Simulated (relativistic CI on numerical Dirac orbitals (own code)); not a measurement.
Energy levels of Ts XVIII

These numbers are calculated, not measured: Dirac-Coulomb-Breit CI, orbitals from a KLI potential per configuration, a model potential for QED, unscaled Slater integrals (own radial code, finite nucleus).

Configurations in the expansion (outside the closed core [Xe] 4f14 5d10): 5f¹⁴6s²6p⁶, 5f¹⁴6s²6p⁵6d, 5f¹⁴6s²6p⁵6f, 5f¹⁴6s6p⁶6d, 5f¹³6s²6p⁶5g, 5f¹⁴6s²6p⁵7s, 5f¹³6s²6p⁶6d, 5f¹⁴6s²6p⁵6g, 5f¹⁴6s6p⁶6f, 5f¹⁴6s²6p⁵5g, 5f¹⁴6s²6p⁵7p. Double excitations out of closed p, d and f shells are left out; levels of such configurations are missing from the list, as are those of other unlisted configurations, and high levels can miss mixing partners.

| No. | Configuration | Term | J | E (cm⁻¹) | % | Lifetime (s) | jj configuration (%) |
| --- | --- | --- | --- | --- | --- | --- | --- |
| 1 | 5f¹⁴6s²6p⁶ | ¹S | 0 | 0 | 100 |  | closed (100) |
| 2 | 5f¹⁴6s²6p⁵6d | ³P° | 0 | 503481 | 100 |  | 6p3/2^3 6d3/2 (100) |
| 3 | 5f¹⁴6s²6p⁵6d | ³P° | 1 | 520425 | 72 | 6.97e-10 | 6p3/2^3 6d3/2 (94) |
| 4 | 5f¹⁴6s²6p⁵6d | ³F° | 3 | 530936 | 56 | 9.71e-02 | 6p3/2^3 6d3/2 (100) |
| 5 | 5f¹⁴6s²6p⁵6d | ³D° | 2 | 535625 | 55 | 2.62e-02 | 6p3/2^3 6d3/2 (99) |
| 6 | 5f¹⁴6s²6p⁵6d | ³F° | 4 | 592982 | 100 | 3.74e-04 | 6p3/2^3 6d5/2 (100) |
| 7 | 5f¹⁴6s²6p⁵6d | ¹D° | 2 | 601730 | 49 | 1.63e-04 | 6p3/2^3 6d5/2 (99) |
| 8 | 5f¹⁴6s²6p⁵6d | ³D° | 3 | 620043 | 69 | 1.49e-04 | 6p3/2^3 6d5/2 (100) |
| 9 | 5f¹⁴6s²6p⁵6d | ¹P° | 1 | 666800 | 58 | 3.03e-12 | 6p3/2^3 6d5/2 (91) |
| 10 | 5f¹⁴6s²6p⁵7s | ³P° | 2 | 874605 | 100 | 1.53e-06 | 6p3/2^3 7s (100) |
| 11 | 5f¹⁴6s²6p⁵7s | ¹P° | 1 | 887712 | 65 | 3.45e-12 | 6p3/2^3 7s (99) |
| 12 | 5f¹⁴6s²6p⁵7p | ³P | 1 | 1047378 | 49 | 7.23e-12 | 6p3/2^3 7p1/2 (100) |
| 13 | 5f¹⁴6s²6p⁵7p | ³D | 2 | 1050444 | 50 | 7.57e-12 | 6p3/2^3 7p1/2 (100) |
| 14 | 5f¹³6s²6p⁶6d | ³P° | 2 | 1063541 | 67 | 3.01e-06 | 5f7/2^7 6d3/2 (98) |
| 15 | 5f¹³6s²6p⁶6d | ³H° | 5 | 1072086 | 51 | 6.66e-06 | 5f7/2^7 6d3/2 (99) |
| 16 | 5f¹³6s²6p⁶6d | ³F° | 3 | 1080937 | 43 | 3.47e-06 | 5f7/2^7 6d3/2 (99) |
| 17 | 5f¹³6s²6p⁶6d | ³G° | 4 | 1085659 | 44 | 3.97e-06 | 5f7/2^7 6d3/2 (99) |
| 18 | 5f¹⁴6s²6p⁵5g | ³F° | 2 | 1133890 | 60 | 7.32e-07 | 6p3/2^3 5g7/2 (60) |
| 19 | 5f¹³6s²6p⁶6d | ³H° | 6 | 1139240 | 73 | 2.23e-05 | 5f7/2^7 6d5/2 (73) |
| 20 | 5f¹³6s²6p⁶6d | ³P° | 1 | 1141121 | 62 | 2.59e-09 | 5f5/2^5 5f7/2^8 6d3/2 (53) |
| 21 | 5f¹³6s²6p⁶6d | ³H° | 4 | 1144150 | 83 | 2.39e-05 | 5f5/2^5 5f7/2^8 6d3/2 (92) |
| 22 | 5f¹³6s²6p⁶6d | ¹D° | 2 | 1149736 | 45 | 1.42e-06 | 5f7/2^7 6d5/2 (92) |
| 23 | 5f¹⁴6s²6p⁵5g | ³F° | 3 | 1153758 | 55 | 5.74e-07 | 6p3/2^3 5g9/2 (40) |
| 24 | 5f¹³6s²6p⁶6d | ¹D° | 2 | 1154997 | 39 | 8.84e-07 | 5f5/2^5 5f7/2^8 6d3/2 (74) |
| 25 | 5f¹⁴6s²6p⁵5g | ³H° | 5 | 1159058 | 51 | 3.65e-07 | 6p3/2^3 5g7/2 (95) |
| 26 | 5f¹³6s²6p⁶6d | ³F° | 4 | 1159573 | 50 | 2.99e-06 | 5f7/2^7 6d5/2 (86) |
| 27 | 5f¹³6s²6p⁶6d | ³G° | 3 | 1161099 | 44 | 1.02e-06 | 5f5/2^5 5f7/2^8 6d3/2 (41) |
| 28 | 5f¹³6s²6p⁶6d | ¹F° | 3 | 1162002 | 57 | 2.07e-06 | 5f5/2^5 5f7/2^8 6d3/2 (50) |
| 29 | 5f¹³6s²6p⁶6d | ³G° | 5 | 1162806 | 75 | 2.70e-06 | 5f7/2^7 6d5/2 (93) |
| 30 | 5f¹⁴6s²6p⁵5g | ³H° | 6 | 1164437 | 73 | 4.73e-07 | 6p3/2^3 5g9/2 (73) |
| 31 | 5f¹³6s²6p⁶6d | ¹P° | 1 | 1170579 | 83 | 4.54e-12 | 5f7/2^7 6d5/2 (48) |
| 32 | 5f¹⁴6s²6p⁵5g | ³G° | 4 | 1171087 | 48 | 4.53e-07 | 6p3/2^3 5g9/2 (64) |
| 33 | 5f¹⁴6s²6p⁵5g | ¹G° | 4 | 1174786 | 55 | 3.69e-07 | 6p3/2^3 5g7/2 (68) |
| 34 | 5f¹⁴6s²6p⁵5g | ³G° | 5 | 1179876 | 67 | 5.48e-07 | 6p3/2^3 5g9/2 (97) |
| 35 | 5f¹⁴6s²6p⁵5g | ¹F° | 3 | 1181255 | 52 | 5.64e-07 | 6p3/2^3 5g9/2 (46) |
| 36 | 5f¹⁴6s²6p⁵6d | ³F° | 2 | 1189569 | 61 | 1.03e-07 | 6p1/2 6p3/2^4 6d3/2 (82) |
| 37 | 5f¹⁴6s²6p⁵6f | ³D | 1 | 1205354 | 99 | 3.38e-12 | 6p3/2^3 6f5/2 (99) |
| 38 | 5f¹³6s²6p⁶6d | ³P° | 0 | 1207300 | 100 | 1.95e-06 | 5f5/2^5 5f7/2^8 6d5/2 (100) |
| 39 | 5f¹³6s²6p⁶6d | ³D° | 1 | 1210678 | 38 | 2.36e-12 | 5f5/2^5 5f7/2^8 6d5/2 (53) |
| 40 | 5f¹⁴6s²6p⁵6f | ³D | 2 | 1218559 | 72 | 3.31e-12 | 6p3/2^3 6f5/2 (76) |
| 41 | 5f¹⁴6s²6p⁵6f | ³G | 4 | 1223098 | 55 | 2.99e-12 | 6p3/2^3 6f5/2 (100) |
| 42 | 5f¹³6s²6p⁶6d | ³H° | 5 | 1224405 | 49 | 5.19e-06 | 5f5/2^5 5f7/2^8 6d5/2 (99) |
| 43 | 5f¹³6s²6p⁶6d | ³D° | 2 | 1228097 | 46 | 7.75e-07 | 5f5/2^5 5f7/2^8 6d5/2 (93) |
| 44 | 5f¹⁴6s²6p⁵6f | ³F | 3 | 1230996 | 61 | 3.00e-12 | 6p3/2^3 6f5/2 (87) |
| 45 | 5f¹⁴6s²6p⁵6f | ³G | 5 | 1231207 | 100 | 3.46e-12 | 6p3/2^3 6f7/2 (100) |
| 46 | 5f¹³6s²6p⁶6d | ³D° | 1 | 1231870 | 22 | 1.08e-12 | 6p1/2 6p3/2^4 6d3/2 (45) |
| 47 | 5f¹³6s²6p⁶6d | ³F° | 3 | 1232866 | 44 | 9.39e-07 | 5f5/2^5 5f7/2^8 6d5/2 (93) |
| 48 | 5f¹³6s²6p⁶6d | ³G° | 4 | 1237365 | 53 | 7.37e-06 | 5f5/2^5 5f7/2^8 6d5/2 (100) |
| 49 | 5f¹⁴6s²6p⁵6f | ¹F | 3 | 1238843 | 60 | 3.50e-12 | 6p3/2^3 6f7/2 (86) |
| 50 | 5f¹⁴6s²6p⁵6f | ³F | 4 | 1248822 | 70 | 3.50e-12 | 6p3/2^3 6f7/2 (100) |
| 51 | 5f¹⁴6s²6p⁵6f | ¹D | 2 | 1255101 | 64 | 4.23e-12 | 6p3/2^3 6f7/2 (76) |
| 52 | 5f¹⁴6s²6p⁵6d | ³P° | 2 | 1261309 | 43 | 9.24e-08 | 6p1/2 6p3/2^4 6d5/2 (95) |
| 53 | 5f¹⁴6s²6p⁵6d | ³F° | 3 | 1267908 | 40 | 9.98e-08 | 6p1/2 6p3/2^4 6d5/2 (93) |
| 54 | 5f¹⁴6s²6p⁵7p | ¹P | 1 | 1280653 | 56 | 4.39e-12 | 6p3/2^3 7p3/2 (100) |
| 55 | 5f¹⁴6s²6p⁵7p | ³D | 3 | 1280908 | 99 | 4.31e-12 | 6p3/2^3 7p3/2 (99) |
| 56 | 5f¹⁴6s²6p⁵7p | ³P | 2 | 1291396 | 67 | 4.43e-12 | 6p3/2^3 7p3/2 (99) |
| 57 | 5f¹⁴6s²6p⁵7p | ¹S | 0 | 1308334 | 63 | 5.39e-12 | 6p3/2^3 7p3/2 (100) |
| 58 | 5f¹⁴6s²6p⁵7s | ³P° | 0 | 1537433 | 100 | 3.21e-08 | 6p1/2 6p3/2^4 7s (100) |
| 59 | 5f¹⁴6s²6p⁵7s | ³P° | 1 | 1540427 | 66 | 4.87e-12 | 6p1/2 6p3/2^4 7s (100) |
| 60 | 5f¹⁴6s6p⁶6d | ³D | 1 | 1622562 | 98 | 7.75e-13 | 6s 6d3/2 (98) |
| 61 | 5f¹⁴6s6p⁶6d | ³D | 2 | 1628508 | 71 | 8.48e-13 | 6s 6d3/2 (97) |
| 62 | 5f¹³6s²6p⁶5g | ³P° | 0 | 1644052 | 100 | 1.75e-08 | 5f7/2^7 5g7/2 (100) |
| 63 | 5f¹³6s²6p⁶5g | ³P° | 1 | 1652555 | 87 | 9.48e-11 | 5f7/2^7 5g7/2 (83) |
| 64 | 5f¹³6s²6p⁶5g | ³P° | 2 | 1666288 | 59 | 4.88e-08 | 5f7/2^7 5g9/2 (58) |
| 65 | 5f¹³6s²6p⁶5g | ³K° | 8 | 1676530 | 100 | 8.03e-07 | 5f7/2^7 5g9/2 (100) |
| 66 | 5f¹³6s²6p⁶5g | ³K° | 7 | 1677188 | 57 | 4.79e-07 | 5f7/2^7 5g7/2 (98) |
| 67 | 5f¹³6s²6p⁶5g | ³F° | 2 | 1684457 | 42 | 8.20e-08 | 5f7/2^7 5g7/2 (62) |
| 68 | 5f¹³6s²6p⁶5g | ³F° | 3 | 1686234 | 50 | 6.18e-08 | 5f7/2^7 5g7/2 (72) |
| 69 | 5f¹⁴6s6p⁶6d | ³D | 3 | 1692544 | 97 | 9.04e-13 | 6s 6d5/2 (97) |
| 70 | 5f¹³6s²6p⁶5g | ³F° | 4 | 1694498 | 69 | 4.97e-08 | 5f7/2^7 5g9/2 (56) |

Energies count from the lowest computed level; ° marks odd parity; lifetimes are radiative, by E1, M1, E2, M2, E3 decay to levels of this space only; some are left blank where a channel outside the calculation adds to the decay or the decay crosses a small, uncertain gap. Filled j subshells are mostly left out of the jj labels.

The mean weight of the leading LS term, summed over parents, in these 70 levels is 65 %, and that of the leading jj configuration (from the same eigenvectors) 86 %, so jj coupling describes them better and the LS labels are nominal.

At this charge energies of transitions that change n are usually good to better than 1 %, and those within a shell (Δn = 0) to a few per cent.

LS names give the leading component of a level, which can be under half, so a name can repeat, a term be missing and a line seem to break the LS rules.

The calculation behind this needed 1.5 s (wall time) on one thread of Arm Neoverse V1. The host was shared with other jobs.
